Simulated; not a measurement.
Reaction (formal exchange of groups at a C–Si bond): `C[SiH2][SiH](O)F` + `CC(Cl)Cl` → `CCC(Cl)Cl` + `O[SiH](F)[SiH3]`

Computed with an electronic-structure code on PBE0-D4/def2-TZVP structures; ΔE is electronic, products minus reactants. CBS: MP2 limit from def2 TZ/QZ plus the TZ coupled-cluster correction, frozen cores. Functionals use def2-TZVPP. One conformer a species, not always the lowest.

```tsv
species	revPBE energy (Eh)
`C[SiH2][SiH](O)F`	-796.40793
`CC(Cl)Cl`	-998.88798
`CCC(Cl)Cl`	-1038.20055
`O[SiH](F)[SiH3]`	-757.07820
```

Q: Work out ΔE.

A: ΔE = (-1038.20055) + (-757.07820) − (-796.40793) − (-998.88798) = 0.01716 Eh = +45.1 kJ/mol. CCSD(T)/CBS gives +38.6 kJ/mol.

Largest T1 diagnostic among the species: 0.013.

Leaving LDA and LC-ωPBE aside and taking each functional with its dispersion term where it has one, the values, not all of them listed here, spread over 4.3 kJ/mol, from ωB97X-V to r2SCAN-D4. LDA lies −7.7 kJ/mol from PBE without D4. At CCSD(T), def2-SVP lies −15.4 kJ/mol from the extrapolated value and def2-TZVPP −1.8 kJ/mol.

Wall times of runs on species here (8 to 12 atoms): LC-wPBE/def2-TZVPP single point (3 runs), 2.7 to 4.9 s each; PBE0-D4/def2-TZVP vibrational analysis (4 runs), 2 to 5 min each. They ran on 2 to 4 threads of various Arm Neoverse processors (where recorded). Some hosts were shared, so the times are rough. The program was a development build.
